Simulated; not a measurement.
Cn, configuration [Rn] 5f14 6d10 7s2 (a chosen configuration; the ground configuration is not known). Method: Dirac Kohn-Sham, PBE, spin-unpolarised, spherical densities, finite nucleus; Fermi nuclear charge, rms radius 6.07 fm (estimated from 0.836 A^(1/3) + 0.57 fm); computed with a radial shooting solver on a logarithmic mesh with Libxc functionals.

X-ray form factor f0, the Fourier transform of the density (f0(0) = 112):

sin(theta)/lambda (1/angstrom)  f0 (electrons)
0.05                                   110.595
0.1                                    106.836
0.15                                   101.722
0.2                                     96.169
0.25                                    90.728
0.3                                     85.632
0.4                                     76.632
0.5                                     69.031
0.6                                     62.556
0.8                                     52.267
1                                       44.703
1.25                                    37.879
1.5                                     32.805
2                                       25.021

Timing: the calculation behind this took 0.28 s of wall time on one thread (processor not recorded).
